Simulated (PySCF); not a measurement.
A GIAO shielding run with PySCF 2.14.0 with density-fitted response routines (density fitting, non-relativistic, gas phase) on SMILES CCB(Cl)Br, C$_{2}$H$_{5}$BBrCl:

```
$ OMP_NUM_THREADS=1 python probes_run.py task.json out

{"job": {"kind": "nmr", "xc": "PBE0", "basis": "cc-pVTZ", "pop": true}, "charge": 0, "multiplicity": 1}
C     -1.382551     0.079120     0.157631
C     -0.112402    -0.570563    -0.373104
B      1.194170     0.284775    -0.361610
Cl     1.237117     1.922179     0.255410
Br     2.826058    -0.456937    -1.043435
H     -1.263777     0.396815     1.204429
H     -1.646373     0.976383    -0.422275
H     -2.236568    -0.612348     0.111771
H     -0.245711    -0.921367    -1.413742
H      0.122668    -1.500574     0.179315
```

Hardware: 1 thread of an Arm Neoverse V2, shared host. The job also computes population analyses, field gradients.

(1) How large is the calculation?

(2) How long does it take, and how much memory does it need?

(3) And these other runs on the same molecule and hardware: GIAO shielding at B97-2/pcSseg-2; GIAO shielding at BHandHLYP/pcSseg-2; GIAO shielding at CAM-B3LYP/pcSseg-2; GIAO shielding at LC-wPBE/pcSseg-2; GIAO shielding at PBE0/6-31G; GIAO shielding at PBE0/STO-3G?

Results:

(1) 74 electrons, 237 basis functions and 793 auxiliary functions.

(2) 25 s of wall time, with 11 SCF cycles and 5 response iterations; peak memory 0.98 GiB. Times on a shared host scatter by some tens of per cent.

(3) B97-2/pcSseg-2: 284 functions, 28 s; BHandHLYP/pcSseg-2: 284 functions, 29 s; CAM-B3LYP/pcSseg-2: 284 functions, 42 s; LC-wPBE/pcSseg-2: 284 functions, 49 s; PBE0/6-31G: 77 functions, 6 s; PBE0/STO-3G: 47 functions, 3 s.
